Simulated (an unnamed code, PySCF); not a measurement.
Energy difference 2 R1 → P1, each structure at its B3LYP-D3(BJ)/def2-TZVP stationary point, reached from a drawn start (curvature not checked).
R1, N2 (SMILES N#N) (charge 0, multiplicity 1, Z-matrix in Å and degrees):
```
N
N 1 1.0909
```
P1, N4 (SMILES N#N.N#N) (charge 0, multiplicity 1, Z-matrix in Å and degrees):
```
N
N 1 1.0909
N 2 3.6517 1 90.00
N 3 1.0909 2 90.00 1 0.00
```

P less R. No zero-point or thermal terms. One arrangement of each flexible species, with no search for the lowest. No counterpoise correction.

Correlated levels freeze the cores.

The values were computed with the unnamed code with Gaussian orbitals; PySCF for the D3/D4 terms. No computed number here is a measurement.

Total energies in hartree:

| structure | PBE/def2-TZVPPD | B3LYP-D3(BJ)/def2-TZVPPD | CCSD(T)/aug-cc-pVQZ |
|---|---|---|---|
| R1 | -109.452323 | -109.574553 | -109.406997 |
| P1 | -218.904659 | -219.149505 | -218.814398 |

**Question.** Work out the reaction energy at each level in meV (1 hartree = 27211.38625 meV), and say how far PBE/def2-TZVPPD lies from CCSD(T)/aug-cc-pVQZ.

**Answer.** 
- PBE/def2-TZVPPD: (-218.904659) − 2 × (-109.452323) = -0.000013 hartree = -0.4 meV
- B3LYP-D3(BJ)/def2-TZVPPD: (-219.149505) − 2 × (-109.574553) = -0.000399 hartree = -10.9 meV
- CCSD(T)/aug-cc-pVQZ: (-218.814398) − 2 × (-109.406997) = -0.000404 hartree = -11.0 meV
PBE/def2-TZVPPD less CCSD(T)/aug-cc-pVQZ: 10.6 meV. CCSD(T)/aug-cc-pVQZ is the level counted from, the highest shown, and no exact or measured value.
